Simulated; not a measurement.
**Relative stability**

Two isomers of CH4AlNS, singlet, relaxed at PBE0-D4/def2-TZVP (vibrations not checked).

A:

| atom | x (Å) | y (Å) | z (Å) |
| --- | --- | --- | --- |
| N1 | -1.0928 | 1.4558 | 0.0734 |
| C2 | 0.0957 | 1.1444 | 0.4079 |
| Al3 | 0.9699 | -0.6187 | 0.1468 |
| S4 | -0.1967 | -2.2080 | -0.7847 |
| H5 | -1.5821 | 0.6705 | -0.3656 |
| H6 | 0.6552 | 1.9630 | 0.8835 |
| H7 | 2.4551 | -0.9494 | 0.5680 |
| H8 | -1.3042 | -1.4576 | -0.9293 |

B:

```
atom    x (Å)    y (Å)    z (Å)
  N1  -0.4963   1.2260  -0.6126
 Al2   0.7380  -0.0111  -0.3217
  C3   0.1802  -1.7211   0.4290
  S4   0.7210  -1.1525   1.8644
  H5  -0.2860   2.1450  -0.9660
  H6  -1.4658   1.1690  -0.3489
  H7   2.2067   0.1767  -0.8629
  H8  -0.2779  -2.7082   0.3748
```

Computed with an electronic-structure code (basis: def2-TZVPP); correlated methods freeze the cores. B3LYP uses VWN-RPA correlation.

**Question.** Which structure is lower at CCSD(T), and by how much? (To be estimated.)

**Answer.** By the calculation: B, by 2.81 kcal/mol (electronic energy, against the other). By their contacts, A is CH₄AlNS ([NH][CH][AlH][SH]) and B is CH₄AlNS ([NH2][AlH]1[CH][S]1).

**Question.** Do the other methods give the same order? (A judgement: the text doesn't fix the answer.)

**Answer.** The calculation gives: Not all: HF gives the other order.

```
   method  E(B) − E(A) (kcal/mol)
   PBE-D4                   -0.87
r2SCAN-D4                   -3.04
  PBE0-D4                   -1.58
 B3LYP-D4                   -1.16
  wB97M-V                   -2.68
       HF                    0.42
      MP2                   -4.70
     CCSD                   -2.13
  CCSD(T)                   -2.81
```

No T1 diagnostic of these runs exceeds 0.018. The restricted Hartree–Fock reference is unstable towards an unrestricted one at one or more of these structures.

Labels in which every atom is bracketed show which atoms are joined, not bond orders.

Wall times with 8 atoms in the input: PBE-D4/def2-TZVPP (2 runs), 2.4 to 2.6 s each; B3LYP-D4/def2-TZVPP (2 runs), 3.1 to 3.3 s each; PBE0-D4/def2-TZVPP (2 runs), 3.5 to 3.7 s each; r2SCAN-D4/def2-TZVPP (2 runs), 5.5 to 6 s each; wB97M-V/def2-TZVPP (2 runs), 11 s each; CCSD(T)/def2-TZVPP (2 runs), 65 to 69 s each. They ran on 2 threads of Arm Neoverse V2. Launch command: `dft run in.yaml --threads 2 --pin off --events-out ev --progress --plain --max-ram 4352MiB`. This isn't a like-for-like benchmark. The hosts were shared with other jobs. The program was a development build.
